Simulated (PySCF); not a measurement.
Compound: C5H7O2 (doublet state).
Numbering: `[H]/[C:1]=[CH:2]\[CH2:3][CH2:4][O:5][CH:6]=[O:7]` (hydrogens: H8 on C1; H9 on C2; H10, H11 on C3; H12, H13 on C4; H14 on C6)

Structure used (GFN2-xTB), in Å, numbered top down from 1:
```xyz
14
C5H7O2 angstrom
C     -2.019    0.983   -0.002
C     -1.734   -0.140    0.561
C     -0.470   -0.976    0.386
C      0.423   -0.489   -0.749
O      0.882    0.849   -0.537
C      1.879    1.011    0.312
O      2.459    0.154    0.912
H     -1.615    1.686   -0.690
H     -2.425   -0.591    1.267
H      0.091   -0.955    1.324
H     -0.756   -2.010    0.185
H      1.293   -1.149   -0.840
H     -0.126   -0.458   -1.692
H      2.115    2.086    0.381
```

The hyperfine couplings belong to this conformer and change with its torsions.

Computed with UKS B3LYP, pcH-1 on C H O, non-relativistic, mean-field spin-orbit, GIAO (PySCF 2.14.0). Geometry: GFN2-xTB, one conformer, isolated molecule. Couplings are sensitive to structure, and on GFN2-xTB geometries they can be far from those on DFT ones. No stability test was run, so a lower SCF solution isn't excluded.

Principal values of hyperfine tensors in MHz (contact and dipolar terms together), for some of the nuclei:

```json
{"atom": "C1", "isotope": "13C", "A1": "219.21", "A2": "240.72", "A3": "444.60"}
{"atom": "H9", "isotope": "1H", "A1": "120.68", "A2": "121.71", "A3": "138.94"}
{"atom": "C3", "isotope": "13C", "A1": "68.40", "A2": "69.13", "A3": "93.71"}
{"atom": "C2", "isotope": "13C", "A1": "-36.11", "A2": "-14.82", "A3": "-0.94"}
{"atom": "H10", "isotope": "1H", "A1": "-15.86", "A2": "-13.26", "A3": "-5.62"}
{"atom": "H11", "isotope": "1H", "A1": "-9.95", "A2": "-7.17", "A3": "0.32"}
{"atom": "O5", "isotope": "17O", "A1": "-6.51", "A2": "-3.82", "A3": "-3.54"}
{"atom": "C4", "isotope": "13C", "A1": "-3.39", "A2": "-3.11", "A3": "-1.41"}
```

Problem. Give the isotropic coupling of each nucleus in MHz and in mT (g = 2.0022), and the anisotropic part.

Solution. a_iso = (A1 + A2 + A3)/3, Ti = Ai − a_iso; 1 mT corresponds to 28.024 MHz.

```csv
atom,a_iso (MHz),a_iso (mT),T1,T2,T3
C1,301.51,10.759,-82.30,-60.79,143.09
H9,127.11,4.536,-6.43,-5.40,11.83
C3,77.08,2.751,-8.68,-7.95,16.63
C2,-17.29,-0.617,-18.82,2.47,16.35
H10,-11.58,-0.413,-4.28,-1.68,5.96
H11,-5.60,-0.200,-4.35,-1.57,5.92
O5,-4.62,-0.165,-1.88,0.80,1.08
C4,-2.64,-0.094,-0.75,-0.47,1.23
```

Problem. What spin density at the nucleus of H9 lies behind its contact coupling (g_N = 5.58569)?

Solution. a_FC = 800.24 MHz bohr³ × g_N × ρ(0)/(2S). With a_FC = 127.11 MHz and 2S = 1, ρ(0) = 0.02844 bohr⁻³. In magnitude that is 8.9 % of the 1/π = 0.318 of a free hydrogen atom.

Problem. H8 (1H, g_N = 5.58569) isn't in the table. Its spin density at the nucleus is 0.007905 bohr⁻³. What is its contact coupling?

Solution. By the same relation, a_FC = 35.3 MHz. Its full tensor has the principal values 2.35, 28.29, 75.36 MHz.

Problem. Name the largest traceless tensor T of the table and describe it.

Solution. C1: -82.3, -60.8, 143.1 MHz, rhombic: the two smaller values differ by 15 % of the largest.

Problem. In a single crystal, with the field along each principal axis of the tensor of C3 in turn, what first-order splitting does this nucleus give (isotropic g, quadrupole terms neglected)?

Solution. 2 lines (I = 1/2), spaced by |A_i|/(g × 13.996): 2.44, 2.47, 3.34 mT along the axes of A1, A2 and A3.

Run time: the PySCF run behind this (14 atoms in its input) took 48 s (wall time) on one thread of Arm Neoverse V2, with a peak memory of 0.98 GiB. The host was shared with other jobs.
